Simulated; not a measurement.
The gradient vanishes at this geometry of [Al(OH)2]+ (point group C2h).

```xyz
5

Al     0.0000    -0.0010     0.0000
O     -0.1305    -0.0017     1.6230
H     -0.8023     0.0022     2.3210
O      0.1305    -0.0017    -1.6230
H      0.8023     0.0022    -2.3210
```
Charge +1, spin multiplicity 1.

Problem. Minimum or saddle, according to PBE/def2-TZVP, restricted?

Solution. First-order saddle, 88i cm⁻¹. Modes (cm⁻¹): 88i, 185, 211, 362, 386, 802, 1173, 3786, 3792. The lowest imaginary mode moves mainly H3, H5. Stepping along it and relaxing lowers the energy by 0.26 kJ/mol: the bonds are kept, in a shape that is bent, 171° (that point against this one: sorted bond angles differing by up to 9°), and the point group is then C2 (minimum).
